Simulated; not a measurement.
[Co(NCO)Cl5]3- (CoCNCl₅O³⁻) was relaxed with PBE-D4 (def2-SVP) in these states: charge -3 quintet, charge -3 triplet. The geometries follow in no particular order.

A multiply charged anion in the gas phase is held together partly by the finite basis. Removing one electron lowers the energy by 2.80 eV at PBE0-D4/def2-TZVPD, so it isn't bound.

A:

```csv
atom,x (Å),y (Å),z (Å)
Co1,0.6284,0.4080,-0.2584
N2,-0.8827,-0.5723,0.3651
C3,-1.8263,-1.1852,0.7518
O4,-2.8079,-1.8224,1.1549
Cl5,2.4633,1.5985,-1.0153
Cl6,-0.8738,1.7190,-1.7518
Cl7,2.0863,-0.9329,1.2525
Cl8,0.9445,-1.2808,-2.0606
Cl9,0.2683,2.0680,1.5617
```

B:

```
atom   x (Å)   y (Å)   z (Å)
 Co1   0.110  -0.490   0.679
  N2  -0.149   0.721  -1.013
  C3  -0.315   1.419  -1.969
  O4  -0.483   2.139  -2.962
 Cl5   0.412  -1.915   2.672
 Cl6  -2.304  -1.074   0.581
 Cl7   2.516   0.136   0.715
 Cl8  -0.397   1.475   2.114
 Cl9   0.609  -2.411  -0.818
```

**Question.** Judge from the bond lengths which geometry belongs to which state (an estimate).

**Answer.** A is the charge -3 triplet (Co1–N2 1.906 Å, Co1–Cl5 2.315 Å, N2–C3 1.190 Å); B is the charge -3 quintet (Co1–N2 2.097 Å, Co1–Cl5 2.468 Å, N2–C3 1.196 Å).

At PBE-D4/def2-SVP the highest occupied level of the charge -3 triplet lies above zero (up to 7.15 eV). It is a level of β spin, whose loss leaves a quartet; that state wasn't run at this geometry and level. The electron is either unbound and held by the finite basis, or the level is raised by self-interaction error. At PBE-D4/def2-SVP the highest occupied level of the charge -3 quintet lies above zero (up to 6.79 eV). It is a level of β spin, whose loss leaves a sextet; that state wasn't run at this geometry and level. The electron is either unbound and held by the finite basis, or the level is raised by self-interaction error. At PBE0-D4/def2-TZVPD a quintet lies 0.25 eV below the charge -3 triplet.

Of two timed runs behind this (PBE-D4/def2-SVP relaxation; inputs of 9 atoms), the shorter took 40 s of wall time and the longer 88 s, on 6 threads of Intel Xeon at 2.5 GHz. Launch command: `dft run in.yaml --threads 6 --pin off --events-out ev --progress --plain --max-ram 7833MiB`. The hosts were shared, so the times are rough. The program was a development build.
